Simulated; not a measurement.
`F[SiH](Cl)Cl` + CH₃OH → `CO[SiH](Cl)Cl` + H–F at 700 K and 1 bar (ligand exchange at the Si–F bond).

Isolated molecules relaxed with PBE0-D4/def2-TZVP; ΔE leaves out vibrations. CBS: MP2 limit from def2 TZ/QZ plus the TZ coupled-cluster correction, frozen cores. This one scheme is used for every species. One conformer a species, not always the lowest.

```tsv
species	CCSD(T)/CBS energy (Eh)	H − E (kJ/mol)	S (J/(mol·K))
`F[SiH](Cl)Cl`	-1309.19911	90.0	382.9
CH₃OH	-115.61712	170.8	288.5
`CO[SiH](Cl)Cl`	-1324.41131	217.6	466.4
H–F	-100.39570	45.2	198.5
```

H − E and S are ideal-gas, rigid-rotor, harmonic terms from PBE0-D4/def2-TZVP, for one conformer and one mirror image of each species. 1 Eh = 2625.50 kJ/mol, R = 8.31446 J/(mol·K).

Q: By hand: ΔE, ΔH, ΔS and ΔG.

A: ΔE = (-1324.41131) + (-100.39570) − (-1309.19911) − (-115.61712) = 0.00922 Eh = 24.2 kJ/mol. Δ(H − E) = 217.6 + 45.2 − 90.0 − 170.8 = 2.0, so ΔH = 26.2 kJ/mol. ΔS = 466.4 + 198.5 − 382.9 − 288.5 = -6.5 J/(mol·K). ΔG = 26.2 − 700 × (-6.5)/1000 = 30.8 kJ/mol.

Q: By hand: the equilibrium constant, and the temperature at which ΔG would vanish if ΔH and ΔS stayed fixed.

A: log₁₀ K = −ΔG/(RT ln 10) = -2.3. ΔH and −TΔS have one sign here, so there is no such temperature.

The number of gas molecules stays the same, so ΔS is small and ΔH decides. A doubt of 5 kJ/mol in ΔE shifts log₁₀ K by 0.4 here. Other conformers and mirror images would add mixing entropy, several J/(mol·K) or more a flexible species. These are equilibria of isolated gas molecules and say nothing of rates. Largest T1 diagnostic: 0.010 (customary marks: 0.02 for closed shells, 0.045 for open ones).

ΔS is within the doubt of such terms, so its sign, and with it that verdict, could turn.

Wall times of runs on species here (2 to 9 atoms): PBE0-D4/def2-TZVP relaxation (4 runs), 0.76 to 27 s each; PBE0-D4/def2-TZVP vibrational analysis (4 runs), 1.2 s to 2.3 min each. They ran on 2 to 4 threads of Arm Neoverse V1 (where recorded). Some hosts were shared, so the times are rough. The program was a development build.
